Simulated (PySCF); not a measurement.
Species: C6H6F2N (doublet state).
Structure used (GFN2-xTB), in Å, numbered top down from 1:
```
atom  x, y, z in Å
N1     2.3997   -0.0996   -0.2483
C2     1.0325    0.0124   -0.1280
C3     0.2327   -1.0907    0.0273
F4     0.7953   -2.3317   -0.0288
C5    -1.2338   -1.0756    0.2510
C6    -1.7821    0.3062    0.2677
C7    -0.9613    1.3719    0.1044
F8    -1.4977    2.6146    0.1253
C9     0.4204    1.2835   -0.0919
H10    2.8773    0.6750   -0.6767
H11    2.7510   -1.0104   -0.4963
H12   -1.4714   -1.5911    1.1961
H13   -1.7323   -1.6752   -0.5276
H14   -2.8405    0.4400    0.4140
H15    1.0055    2.1788   -0.2099
```

The hyperfine couplings belong to this conformer and change with its torsions.

Identity: `NC1=C(F)C[CH]C(F)=C1` [radical].

Computed with UKS B3LYP, pcH-1 on C F H N, non-relativistic, mean-field spin-orbit, GIAO in PySCF. Isolated species at its GFN2-xTB geometry, gas phase. The geometry wasn't refined by DFT: couplings that depend on bond lengths, twists or pyramidal angles can differ widely from those at the functional's own minimum. No stability test was run, so a lower SCF solution isn't excluded. ⟨S²⟩ is 0.784 where a pure state has 0.75.

Problem. The isotropic 19F couplings are +58.2, -23.6 MHz. Assign them to F4; F8.

Solution. 
| site | a_iso (MHz) | ρ(0) (bohr⁻³) | position | distance from C9 (Å) | bound to | spin population there | largest \|T\| (MHz) |
| --- | --- | --- | --- | --- | --- | --- | --- |
| F4 | +58.2 | +0.0138 | 1 bond from C3 | 3.64 | C3 | +0.41 | 196.4 |
| F8 | -23.6 | -0.0056 | 2 bonds from C6 | 2.34 | C7 | -0.17 | 60.0 |

Problem. The isotropic 1H couplings, averaged over equivalent nuclei, are +156.2, -34.5, -25.6, -1.6 MHz. Assign them to H10/H11; H12/H13; H14; H15.

Solution. 
| site | a_iso (MHz) | ρ(0) (bohr⁻³) | position | distance from C9 (Å) | bound to | spin population there | largest \|T\| (MHz) |
| --- | --- | --- | --- | --- | --- | --- | --- |
| H10/H11 | -1.6 | -0.0003 | 3 bonds from C9 | 2.95 | N1 | -0.02 | 4.6 |
| H12/H13 | +156.2 | +0.0349 | 2 bonds from C3 | 3.68 | C5 | -0.08 | 4.4 |
| H14 | -25.6 | -0.0057 | 1 bond from C6 | 3.41 | C6 | +0.39 | 16.0 |
| H15 | -34.5 | -0.0077 | 1 bond from C9 | 1.08 | C9 | +0.53 | 20.8 |

ρ(0) is the spin density at the nucleus and T the dipolar tensor; entries for several nuclei are means. The largest Mulliken spin populations are on C9 (+0.53), C3 (+0.41), C6 (+0.39) and C7 (-0.17). Three atoms exceed +0.15. The positive populations add up to 1.48 and the negative ones to -0.48, together 2S = 1. The angles at C9 add up to 360.0°, so it is planar. Main spin sites, with 60 % or more of the largest population: C3, C6, C9; positions count bonds from the nearest.

Nuclei that the bonding pattern makes equivalent are averaged, as if the motion that swaps them (rotation, inversion, ring flip) were fast.

The SMILES `NC1=C(F)C[CH]C(F)=C1` draws the unpaired electron on C6, whose computed spin population is only +0.39.

The PySCF run behind this (15 atoms in its input) took 77 s of wall time on one thread of Arm Neoverse V1, with a peak memory of 0.98 GiB. The host was shared, so the time is rough.
